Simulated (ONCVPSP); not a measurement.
**Logarithmic derivatives: Pb, ONCV**

Pb (Z = 82), optimised norm-conserving Vanderbilt (ONCV), made with ONCVPSP 4.0.1 (PBEsol, scalar-relativistic). Core [Xe] 4f14 5d10, reference 6s2 6p1 (charge +1). Waves: 6s: rc 2.15 bohr, ncon 3, nbas 6, qcut 3.3 1/bohr, 3 projectors, debl 0.65 Ha; 6p: rc 2.40 bohr, ncon 3, nbas 7, qcut 3.6 1/bohr, 2 projectors, debl 3.4 Ha. Local part: polynomial inside 1.90 bohr (lpopt 5, dvloc0 2 Ha). Core correction: polynomial model core, fcfact 0.35.

In the s channel the program set the typed energies aside and used -0.710, 0.250, 0.900 Ha.

The phase is arctan(r·R′/R) of the radial function R(r), unwrapped; energies in Ha, scanned from -2 to 5 Ha. A pole is an energy at which the radial function vanishes at the test radius. The pseudo phase is shifted by a multiple of π to meet the all-electron one at the reference energy, and phase errors are pseudo minus all-electron; the curves can meet again beyond the range given. Levels narrower than the energy grid can be missing from the lists of poles.

Problem. For each channel, where are the poles, and over which energies does the pseudopotential scatter like the atom?

Solution.

| channel | radius (bohr) | reference energy (Ha) | poles, all-electron | poles, pseudo | unbroken range about the reference energy with phases within 0.05 rad | phase error 1 Ha above the reference energy (rad) |
| --- | --- | --- | --- | --- | --- | --- |
| s | 2.19 | -0.71 | 0.79 | 0.79, 3.28 | below 2.9 | +0.000 |
| p | 2.43 | -0.36 | 1.18 | 1.15, 4.61 | below 3.4 | -0.003 |

Note: no bound ghost flagged; GHOST(+) flagged for s at 90.3 eV, p at 128.6 eV.

Phases in the s channel:

```tsv
E (Ha)	all-electron	pseudo
-1.98	1.015	1.015
-1.80	0.913	0.912
-1.62	0.758	0.758
-1.44	0.515	0.515
-1.26	0.140	0.140
-1.08	-0.328	-0.327
-0.90	-0.729	-0.729
-0.72	-0.996	-0.996
-0.54	-1.166	-1.166
-0.36	-1.278	-1.278
-0.18	-1.357	-1.357
0.00	-1.416	-1.416
0.18	-1.463	-1.462
0.36	-1.500	-1.500
0.54	-1.532	-1.532
0.72	-1.560	-1.560
0.90	-1.586	-1.586
1.08	-1.610	-1.610
1.26	-1.633	-1.633
1.44	-1.657	-1.657
1.62	-1.681	-1.681
1.80	-1.707	-1.707
1.98	-1.736	-1.736
2.16	-1.769	-1.770
2.34	-1.809	-1.810
2.52	-1.859	-1.863
2.70	-1.926	-1.936
2.88	-2.020	-2.053
3.06	-2.162	-2.318
3.24	-2.397	-4.311
3.42	-2.789	-5.332
3.60	-3.324	-5.896
3.78	-3.779	-6.532
3.96	-4.060	-6.990
4.14	-4.227	-7.248
4.32	-4.333	-7.398
4.50	-4.406	-7.494
4.68	-4.458	-7.560
4.86	-4.498	-7.608
```

Timing: the ONCVPSP run behind this took 5.4 s of wall time on one thread (processor not recorded).
